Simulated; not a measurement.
A geometry optimisation was started from the structure below. [trisilane]+ (intended: bonds 8 H–Si, 2 Si–Si), torsions set: Si1-Si2-Si3-H9 = 60 deg, H4-Si1-Si2-Si3 = 0 deg.

```xyz
11

Si     0.7643     1.8076     0.1353
Si    -0.8915     0.1890     0.0743
Si    -0.0977    -1.9707    -0.1934
H      2.1321     1.3043    -0.0005
H      0.5805     2.7912    -0.9350
H      0.7251     2.5555     1.3947
H     -1.8555     0.5019    -0.9945
H     -1.7133     0.2703     1.2940
H      0.7968    -2.3442     0.9053
H      0.6863    -2.0957    -1.4249
H     -1.1274    -3.0090    -0.2554
```
Charge +1, spin multiplicity 2.

Method: PBE0/def2-TZVP, unrestricted.

After 11 energy evaluations the energy has fallen by 108.4 kJ/mol and the intended bonds are there. The end point (Cs): first-order saddle, 78i cm⁻¹. The set torsions now read 63, 0°. The lowest imaginary mode moves mainly H5, H6, H4. The symmetry of the start probably held the run here.
Followed downhill from there, the structure relaxes by a further 1.81 kJ/mol and now the bonds are those of the previous point (now against before: another conformation, H–Si–Si–Si torsions 42/43/81/161° against 0/63/120/121/180°). The end point (C2): minimum. The set torsions now read 81, -42°.

Final geometry:
```xyz
11

Si     0.8520     1.4909     0.0653
Si    -1.2418     0.2376     0.3015
Si     0.1537    -1.6826    -0.3123
H      1.9450     0.7135     0.6824
H      0.9784     1.7126    -1.3884
H      0.4104     2.6680     0.8601
H     -2.2456     0.6290    -0.7101
H     -1.7564     0.1356     1.6832
H      0.8320    -2.0550     0.9444
H      1.0474    -1.2871    -1.4191
H     -0.9759    -2.5611    -0.7186
```

At the end point <S²> = 0.76. Bonds are judged by distance (1.2 times the sum of covalent radii, 1.32 for bridging hydrogen, 1.5 where pieces are held stiffly; atoms across a flat four-ring of two O, N, S or halogen bridges, and doubly bridged s-block atoms, are not joined).
